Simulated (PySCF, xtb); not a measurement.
C₄H₃N₂, SMILES [c]1cncnc1, multiplicity 2.

Harmonic wavenumbers (cm⁻¹) from GFN2-xTB (xtb) at its own minimum, in rising order: 304, 337, 503, 644, 667, 795, 901, 910, 980, 1109, 1113, 1140, 1208, 1231, 1356, 1395, 1455, 1568, 3049, 3063, 3065.

Q: What does PBE0-D3(BJ)/def2-SVP run with PySCF 2.14.0 give at its own minimum? (Estimate from the structure and the level; the computed values follow.)

A: 378, 405, 568, 696, 716, 907, 979, 1003, 1007, 1096, 1151, 1201, 1304, 1331, 1437, 1455, 1580, 1651, 3190, 3192, 3195. Paired by order, the mean absolute difference is 80 cm⁻¹ and the zero-point energies are 38.3 and 40.7 kcal/mol.
